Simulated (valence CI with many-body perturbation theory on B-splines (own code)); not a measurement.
**E1 line list for Mc¹⁰¹⁺**

Level of theory: configuration interaction combined with many-body perturbation theory (CI+MBPT): four valence electrons over a frozen Dirac-Fock core [Ne], radial functions for each j: 11 s, 11 p, 10 d, 8 f, 5 g, 2 h, with the one-electron correlation potential Σ1, the two-electron term Σ2, the three-electron term Σ3, Breit, model QED; selected CI, second order for the rest, scaled by the run's own slope (own B-spline code, finite nucleus).

No measured spectrum was set against this ion. As an estimate, large intervals hold to a few tenths of a per cent, small ones and those within an open d or f shell to about a per cent. Among the levels kept, up to 1100 cm⁻¹ of a level comes from second order outside the variational space, and about a tenth of that is noise between levels of different J, which matters for small intervals. The start configuration was taken from a lighter ion of the sequence.

Lines 51 to 100 of 556 in falling wavelength, among levels below 12066 eV, chosen from the strongest by gf and those to the six lowest levels. Wavelengths and rates use the calculated energies. Electric multipoles are in the length gauge, E1 and E2 with the static RPA response of the core. Weak lines are less certain than strong ones. Lines between different terms over intervals too small for the method are left out, as are lines whose strength nearly cancels. Where a level lies close to another of its J and parity, the split of strength between their lines is uncertain. The highest levels of a list are the least certain.

Levels are named by their leading jj configuration (3d3/2^4 stands for four electrons in 3d with j = 3/2), which in mixed levels can hold well under half, so a name can repeat and another be missing. Letters in brackets count levels of one name in rising energy.

| λ vac (nm) | Upper | Lower | A (s⁻¹) | S (a.u.) |
| --- | --- | --- | --- | --- |
| 1.234 | (3s 3p1/2 3p3/2 3d5/2) J=2 [b] | (3s 3p1/2 3p3/2^2) J=2 [b] | 1.22e+12 | 5.68e-03 |
| 1.234 | (3s^2 3d5/2^2) J=2 | (3s^2 3p3/2 3d5/2) J=1 | 2.15e+12 | 9.96e-03 |
| 1.233 | (3s 3p3/2^2 3d5/2) J=1 [a] | (3s 3p3/2^3) J=2 | 2.29e+12 | 6.35e-03 |
| 1.233 | (3s 3p1/2 3d5/2^2) J=3 [b] | (3s 3p1/2 3p3/2 3d5/2) J=2 [c] | 2.11e+12 | 1.37e-02 |
| 1.231 | (3s^2 3d5/2^2) J=4 | (3s^2 3p3/2 3d5/2) J=3 | 5.75e+12 | 4.76e-02 |
| 1.231 | (3s 3p1/2 3d3/2 3d5/2) J=4 [b] | (3s 3p1/2 3p3/2 3d3/2) J=3 [b] | 2.04e+12 | 1.69e-02 |
| 1.229 | (3s 3p3/2^2 3d5/2) J=3 [a] | (3s 3p3/2^3) J=2 | 1.39e+12 | 8.92e-03 |
| 1.229 | (3p1/2^2 3d5/2^2) J=2 | (3p1/2^2 3p3/2 3d5/2) J=1 | 1.39e+12 | 6.39e-03 |
| 1.227 | (3p1/2^2 3d3/2 3d5/2) J=4 | (3p1/2^2 3p3/2 3d3/2) J=3 | 1.87e+12 | 1.53e-02 |
| 1.225 | (3p1/2^2 3d5/2^2) J=4 | (3p1/2^2 3p3/2 3d5/2) J=3 | 3.46e+12 | 2.83e-02 |
| 1.224 | (3s 3p1/2 3d5/2^2) J=2 [b] | (3s 3p1/2 3p3/2 3d5/2) J=1 [c] | 1.14e+12 | 5.17e-03 |
| 1.223 | (3s 3p1/2 3d5/2^2) J=4 [a] | (3s 3p1/2 3p3/2 3d5/2) J=3 [a] | 4.64e+12 | 3.77e-02 |
| 1.222 | (3s 3p1/2 3d3/2 3d5/2) J=1 [b] | (3s 3p1/2 3p3/2 3d3/2) J=1 [b] | 1.93e+12 | 5.21e-03 |
| 1.221 | (3p1/2^2 3d3/2 3d5/2) J=3 | (3p1/2^2 3p3/2 3d3/2) J=2 | 1.40e+12 | 8.83e-03 |
| 1.221 | (3s 3p1/2 3d3/2 3d5/2) J=2 [d] | (3s 3p1/2 3p3/2 3d3/2) J=1 [d] | 1.94e+12 | 8.69e-03 |
| 1.220 | (3s 3p1/2 3d5/2^2) J=2 [a] | (3s 3p1/2 3p3/2 3d5/2) J=1 [a] | 1.22e+12 | 5.46e-03 |
| 1.219 | (3s^2 3p3/2 3d5/2) J=2 | (3s^2 3p3/2^2) J=2 | 2.66e+12 | 1.19e-02 |
| 1.219 | (3s 3p1/2 3d5/2^2) J=5 | (3s 3p1/2 3p3/2 3d5/2) J=4 [b] | 2.99e+12 | 2.94e-02 |
| 1.218 | (3s^2 3d3/2 3d5/2) J=3 | (3s^2 3p3/2 3d3/2) J=2 | 3.66e+12 | 2.29e-02 |
| 1.217 | (3s 3p1/2 3d3/2 3d5/2) J=3 [b] | (3s 3p1/2 3p3/2 3d3/2) J=2 [b] | 1.78e+12 | 1.11e-02 |
| 1.214 | (3s 3p3/2^2 3d5/2) J=1 [b] | (3s 3p3/2^3) J=1 | 4.54e+12 | 1.20e-02 |
| 1.213 | (3p1/2^2 3p3/2 3d5/2) J=4 | (3s 3p1/2 3p3/2 3d3/2) J=3 [a] | 8.46e+11 | 6.70e-03 |
| 1.213 | (3p1/2^2 3p3/2 3d5/2) J=2 | (3p1/2^2 3p3/2^2) J=2 | 1.85e+12 | 8.14e-03 |
| 1.211 | (3s 3p1/2 3d3/2 3d5/2) J=3 [d] | (3s 3p1/2 3p3/2 3d3/2) J=2 [d] | 2.32e+12 | 1.43e-02 |
| 1.211 | (3s^2 3p1/2 3d5/2) J=2 | (3s^2 3p1/2 3p3/2) J=2 | 4.82e+11 | 2.11e-03 |
| 1.209 | (3s 3p1/2 3p3/2 3d5/2) J=3 [b] | (3s 3p1/2 3p3/2^2) J=3 | 2.83e+12 | 1.73e-02 |
| 1.208 | (3s^2 3d5/2^2) J=2 | (3s^2 3p3/2 3d5/2) J=3 | 1.07e+12 | 4.68e-03 |
| 1.208 | (3s 3p1/2 3p3/2 3d5/2) J=2 [a] | (3s 3p1/2 3p3/2^2) J=2 [a] | 2.60e+12 | 1.13e-02 |
| 1.207 | (3s 3p1/2 3d3/2 3d5/2) J=3 [c] | (3s 3p1/2 3p3/2 3d3/2) J=2 [c] | 3.78e+12 | 2.30e-02 |
| 1.207 | (3s 3p1/2^2 3d5/2) J=2 | (3s 3p1/2^2 3p3/2) J=1 | 2.67e+12 | 1.16e-02 |
| 1.205 | (3s^2 3p1/2 3d5/2) J=3 | (3s^2 3p1/2 3p3/2) J=2 | 3.75e+12 | 2.26e-02 |
| 1.205 | (3p1/2^2 3d3/2 3d5/2) J=2 | (3p1/2^2 3p3/2 3d3/2) J=1 | 1.97e+12 | 8.50e-03 |
| 1.203 | (3s 3p1/2 3d5/2^2) J=4 [b] | (3s 3p1/2 3p3/2 3d5/2) J=4 [c] | 1.58e+12 | 1.22e-02 |
| 1.202 | (3s 3p1/2 3d5/2^2) J=1 [b] | (3s 3p1/2 3p3/2 3d5/2) J=2 [d] | 2.61e+12 | 6.70e-03 |
| 1.201 | (3s 3p1/2 3d3/2 3d5/2) J=2 [b] | (3s 3p1/2 3p3/2 3d3/2) J=2 [b] | 1.93e+12 | 8.25e-03 |
| 1.200 | (3s 3p1/2 3p3/2 3d5/2) J=2 [d] | (3s 3p1/2 3p3/2^2) J=1 [b] | 4.64e+12 | 1.98e-02 |
| 1.200 | (3s 3p1/2 3d5/2^2) J=4 [b] | (3s 3p1/2 3p3/2 3d5/2) J=3 [c] | 7.16e+11 | 5.50e-03 |
| 1.200 | (3s^2 3d3/2 3d5/2) J=2 | (3s^2 3p3/2 3d3/2) J=2 | 1.53e+12 | 6.54e-03 |
| 1.200 | (3s^2 3p3/2 3d5/2) J=1 | (3s^2 3p3/2^2) J=0 | 4.04e+12 | 1.03e-02 |
| 1.199 | (3s^2 3d3/2 3d5/2) J=2 | (3s^2 3p3/2 3d3/2) J=1 | 2.76e+12 | 1.17e-02 |
| 1.199 | (3p1/2^2 3p3/2 3d5/2) J=1 | (3p1/2^2 3p3/2^2) J=0 | 2.86e+12 | 7.28e-03 |
| 1.198 | (3s 3p1/2 3p3/2 3d5/2) J=4 [b] | (3s 3p1/2 3p3/2^2) J=3 | 2.64e+12 | 2.02e-02 |
| 1.198 | (3s 3p1/2 3d3/2 3d5/2) J=2 [a] | (3s 3p1/2 3p3/2 3d3/2) J=1 [a] | 1.93e+12 | 8.18e-03 |
| 1.198 | (3s 3p1/2 3d5/2^2) J=3 [b] | (3s 3p1/2 3p3/2 3d5/2) J=3 [c] | 1.12e+12 | 6.64e-03 |
| 1.198 | (3s 3p3/2^2 3d5/2) J=2 [a] | (3s 3p3/2^3) J=2 | 5.19e+12 | 2.20e-02 |
| 1.196 | (3s 3p3/2^2 3d5/2) J=3 [b] | (3s 3p3/2^3) J=2 | 1.16e+12 | 6.88e-03 |
| 1.196 | (3s 3p1/2 3d5/2^2) J=3 [a] | (3s 3p1/2 3p3/2 3d5/2) J=2 [b] | 1.02e+12 | 6.02e-03 |
| 1.196 | (3s^2 3p1/2 3d5/2) J=2 | (3s^2 3p1/2 3p3/2) J=1 | 3.82e+12 | 1.61e-02 |
| 1.195 | (3s 3p1/2 3p3/2 3d5/2) J=2 [c] | (3s 3p1/2 3p3/2^2) J=1 [a] | 3.96e+12 | 1.66e-02 |
| 1.195 | (3s 3p1/2^2 3d5/2) J=3 | (3s 3p1/2^2 3p3/2) J=2 | 3.60e+12 | 2.12e-02 |

The run behind this took 3.9 min of wall time on one thread of Arm Neoverse N1. The host was shared with other jobs.
